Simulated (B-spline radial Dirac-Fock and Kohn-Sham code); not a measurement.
## Electron momentum distribution of Ac²⁹⁺: Compton profiles

System: actinium as Ac²⁹⁺, [Kr] 4d10 4f14.

Input of the calculation (task.json; shells as n, l, electrons):

```json
{"items": [{
  "Z": 89,
  "q": 29,
  "cfg": [[1, 0, 2], [2, 0, 2], [2, 1, 6], [3, 0, 2], [3, 1, 6], [3, 2, 10], [4, 0, 2], [4, 1, 6], [4, 2, 10], [4, 3, 14]],
  "A": 227,
  "rrms": 5.6697,
  "do": ["scatter"],
  "s": [0.0, 0.05, 0.1, 0.15, 0.2, 0.25, 0.3, 0.35, 0.4, 0.45, 0.5, 0.6, 0.7, 0.8, 0.9, 1.0, 1.1, 1.2, 1.4, 1.6, 1.8, 2.0, 2.5, 3.0, 3.5, 4.0, 5.0, 6.0],
  "pz": [0, 0.1, 0.2, 0.3, 0.4, 0.5, 0.6, 0.8, 1.0, 1.2, 1.4, 1.6, 1.8, 2.0, 2.5, 3.0, 4.0, 5.0, 7.0, 10.0, 15.0, 20.0, 30.0, 40.0, 60.0, 100.0],
  "hv_scatter": [1000, 2000, 5000, 20000, 30000, 50000, 100000, 500000]
}]}
```

Command: `python xray_run.py task.json out`

Calculated with a radial finite-basis atomic code, using the impulse approximation on Dirac-Fock densities. pz is in atomic units of momentum; subshell profiles are per electron, for a selection of subshells; open shells are spread over both j values by their weights.

| pz | J total | J 3p1/2 | J 4f5/2 | J 4f7/2 |
| --- | --- | --- | --- | --- |
| 0 | 2.783 | 0.0357 | 0.0479 | 0.0485 |
| 0.6 | 2.775 | 0.0357 | 0.0479 | 0.0485 |
| 0.8 | 2.769 | 0.0357 | 0.0479 | 0.0485 |
| 1 | 2.761 | 0.0357 | 0.0479 | 0.0485 |
| 1.2 | 2.752 | 0.0357 | 0.0479 | 0.0485 |
| 1.4 | 2.740 | 0.0357 | 0.0479 | 0.0485 |
| 1.6 | 2.727 | 0.0357 | 0.0479 | 0.0485 |
| 1.8 | 2.711 | 0.0357 | 0.0479 | 0.0485 |
| 2 | 2.694 | 0.0356 | 0.0479 | 0.0485 |
| 2.5 | 2.641 | 0.0356 | 0.0479 | 0.0485 |
| 3 | 2.575 | 0.0355 | 0.0478 | 0.0484 |
| 4 | 2.399 | 0.0351 | 0.0473 | 0.0478 |
| 5 | 2.171 | 0.0343 | 0.0457 | 0.0461 |
| 7 | 1.648 | 0.0314 | 0.0381 | 0.0382 |
| 10 | 1.013 | 0.0240 | 0.0221 | 0.0218 |
| 15 | 0.5055 | 0.0107 | 0.00624 | 0.00600 |
| 20 | 0.2873 | 0.00355 | 0.00160 | 0.00150 |
| 30 | 0.1146 | 0.00131 | 0.000121 | 0.000109 |
| 40 | 0.05479 | 0.00117 | 1.29e-05 | 1.11e-05 |
| 60 | 0.01796 | 0.000453 | < 1e-6 | < 1e-6 |
| 100 | 0.004158 | 5.52e-05 | < 1e-6 | < 1e-6 |

J(0) = 2.783. The 4f7/2 subshell gives the largest part, 14 %.

Mean momentum ⟨p⟩ by subshell (a.u.): 1s1/2 105, 2s1/2 37.2, 2p1/2 48.4, 2p3/2 39.8, 3s1/2 18.6, 3p1/2 22.1, 3p3/2 19.5, 3d3/2 23.5, 3d5/2 22.6, 4s1/2 9.94, 4p1/2 11.2, 4p3/2 10.2, 4d3/2 11.5, 4d5/2 11.2, 4f5/2 12.2, 4f7/2 12.1.
